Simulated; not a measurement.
`C#C[O][GeH2][CH3]` + CH₃SH → `C[S][GeH2][CH3]` + `C#CO`  (ligand exchange at a Ge–O bond)

Computed with an electronic-structure code on PBE0-D4/def2-TZVP structures; ΔE is electronic, products minus reactants. CBS: MP2 limit from def2 TZ/QZ plus the TZ coupled-cluster correction, frozen cores. This one scheme is used for every species. Functionals use def2-TZVPP. B3LYP here is the variant with VWN-RPA as its local correlation; programs differ in this. For Ge outer-core shells are correlated without core-valence functions, which leaves a few kJ/mol of doubt a bond. Scalar relativity is left out up to krypton. Each species was taken in one conformer, which may not be the lowest.

Is it downhill or uphill in electronic energy at CCSD(T)/CBS, and by how much? (Estimate.)

The calculation gave: Nearly level: ΔE = +2.8 kJ/mol.

What do these levels give: PBE-D4, B3LYP-D4, ωB97M-V, B2PLYP, PBE, B3LYP, MP2/def2-TZVPP, SCS-MP2/def2-TZVPP, CCSD(T)/def2-TZVPP, HF/def2-QZVPP, MP2/def2-QZVPP, HF/CBS(def2)? (An estimate is asked.)

The calculation gave: PBE-D4 -2.6, B3LYP-D4 6.2, ωB97M-V 4.3, B2PLYP 9.3, PBE -0.7, B3LYP 9.4, MP2/def2-TZVPP 5.4, SCS-MP2/def2-TZVPP 10.1, CCSD(T)/def2-TZVPP 6.6, HF/def2-QZVPP 18.0, MP2/def2-QZVPP 3.9, HF/CBS(def2) 18.2 kJ/mol.

Largest T1 diagnostic among the species: 0.013.

The D4 term adds −3.2 kJ/mol with B3LYP and −1.7 kJ/mol with PBE0; it sums over pairs of atoms, weighted by their polarisabilities, and B3LYP, whose exchange is more repulsive, gets the larger term. In def2-TZVPP, CCSD(T) changes the Hartree–Fock value by −9.8 kJ/mol (the triples alone add −1.1 kJ/mol) and MP2 changes it by −10.9 kJ/mol.

Wall times of runs on species here (5 to 12 atoms): PBE-D4/def2-TZVPP single point (4 runs), 0.4 to 2.2 s each; B3LYP-D4/def2-TZVPP single point (4 runs), 0.5 to 4.4 s each; PBE0-D4/def2-TZVP vibrational analysis (3 runs), 7.5 to 74 s each; CCSD(T)/def2-TZVPP single point (4 runs), 1.4 s to 4 min each. They ran on 4 threads of various AMD EPYC, Arm Neoverse and Intel Xeon processors. The hosts were shared, and the program was a development build.
